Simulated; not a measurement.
The promethium ion Pm+, configuration [Kr] 4d10 4f5 5s1 5p6 6s1 6p1 (not the ground configuration).

All-electron calculation, scalar-relativistic Kohn-Sham, LDA (Slater exchange, VWN5 correlation), spin-polarised, spherical densities, point nucleus; open shells are filled with parallel spins first (spin-orbit coupling, left out, can overturn this in heavy ions). Program: a radial shooting solver on a logarithmic mesh with Libxc functionals.

Energy parts (eV):
total: -272437.58
kinetic: 290526.68
electron-nucleus: -661927.48
Hartree: 104987.20
exchange-correlation: -6023.98

Orbitals (lengths in bohr, moments of r in powers of bohr; <r^-3> diverges for s and p1/2; r(90%) holds 90 % of the orbital's charge):
orbital  occ.  eigenvalue (eV)  r(90%)      <r>   <r^-3>
1s up       1        -44993.10  0.0419  0.02320        -
1s down     1        -44992.96  0.0419  0.02320        -
2s up       1        -7326.812   0.153  0.09903        -
2s down     1        -7326.682   0.153  0.09902        -
2p up       3        -6547.400   0.142  0.08713     9570
2p down     3        -6547.284   0.142  0.08713     9570
3s up       1        -1607.362   0.383   0.2609        -
3s down     1        -1605.704   0.382   0.2608        -
3p up       3        -1362.615   0.388   0.2591     1961
3p down     3        -1360.970   0.388   0.2589     1965
3d up       5        -1026.239   0.369   0.2364    267.3
3d down     5        -1024.930   0.369   0.2362    267.8
4s up       1        -330.7181   0.853   0.5936        -
4s down     1        -326.7016   0.853   0.5933        -
4p up       3        -250.4002   0.915   0.6286    431.4
4p down     3        -246.3599   0.914   0.6282    431.6
4d up       5        -136.9398    1.04   0.6892    48.49
4d down     5        -132.8546    1.04   0.6888    48.53
5s up       1         -55.4135    2.03    1.413        -
5s down     0         -52.1604    2.06    1.430        -
5p up       3         -35.3717    2.38    1.633    63.31
5p down     3         -32.6613    2.43    1.663    59.79
4f up       5         -16.2685    1.69   0.9807    5.799
4f down     0         -12.3984    1.78    1.016    5.640
5d up       0         -11.6829    3.77    2.451    3.613
6s up       1         -11.1176    5.15    3.592        -
5d down     0          -9.9032    3.89    2.525    3.267
6s down     0          -9.6074    5.35    3.695        -
6p up       1          -7.3016    6.31    4.396    7.895
6p down     0          -6.0292    6.81    4.688    6.813
7s up       0          -3.4230    10.7    7.547        -
7s down     0          -3.0400    11.5    8.108        -
7p up       0          -2.2677    13.5    9.475    2.103
7p down     0          -2.0211    14.7    10.27    1.821
5f up       0          -1.6708    11.7    7.674  0.05192
5f down     0          -1.3048    14.9    9.742  0.02598

The highest occupied level is 6p up at -7.302 eV. The configuration is held as typed, so some empty levels lie below it. Summed over all electrons, <r^2> = 73.37 bohr^2, which gives a Langevin (diamagnetic) susceptibility term of -58.1 x 10^-6 cm^3/mol. Spin moment in Bohr magnetons: 8. The density falls to 0.001 e/bohr^3 at r = 5.15 bohr.

Cost: the calculation behind this needed 0.3 s (wall time) on one thread (processor not recorded).
